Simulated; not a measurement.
The rutherfordium anion Rf- inside a hard spherical wall (all orbitals vanish at R), configuration held at [Rn] 5f14 6d3 7s2 and not refilled when levels cross. Calculated with a radial shooting solver on a logarithmic mesh with Libxc functionals: scalar-relativistic Kohn-Sham, PBE, spin-polarised, spherical densities, finite nucleus; open shells are filled with parallel spins first (spin-orbit coupling, left out, can overturn this in heavy ions); Fermi nuclear charge, rms radius 5.95 fm (estimated from 0.836 A^(1/3) + 0.57 fm). Eigenvalues in eV for spin up, with the zero of energy where the potential of the charges vanishes at infinity; a dash marks a level that is unbound or too diffuse for the functional's potential to be trusted. A positive occupied level is held by the wall or, in an anion where self-interaction has pushed it up, behind a barrier. The pressure on the wall is -dE/dV.

\begin{tabular}{lrrrrrrrrr}
R (bohr) & E (hartree) & kinetic (hartree) & e(6p) & e(5f) & e(7s) & e(7p, empty) & e(6d) & e(7d, empty) & pressure (GPa) \\ \hline
20 & -38460.9062 & 48102.500 & -28.830 & -12.653 & -1.991 & - & 1.770 & - & 0.00395 \\
15 & -38460.9021 & 48102.488 & -28.249 & -12.066 & -1.524 & 2.130 & 2.256 & 3.605 & 0.0120 \\
10 & -38460.8877 & 48102.509 & -27.179 & -10.974 & -0.783 & 3.198 & 3.133 & 6.854 & 0.172 \\
7 & -38460.8160 & 48102.790 & -24.807 & -8.533 & 0.905 & 5.963 & 5.142 & 13.571 & 2.91 \\
6 & -38460.7195 & 48103.164 & -22.910 & -6.553 & 2.513 & 8.618 & 6.867 & 19.032 & 9.46 \\
3 & -38456.7633 & 48118.275 & -2.364 & 16.388 & 40.681 & 66.888 & 33.322 & 105.16 & 1630 \\
\end{tabular}

Run times: 6 timed runs behind this took 0.34 to 0.69 s of wall time each (median 0.42 s), on one thread (processor not recorded).
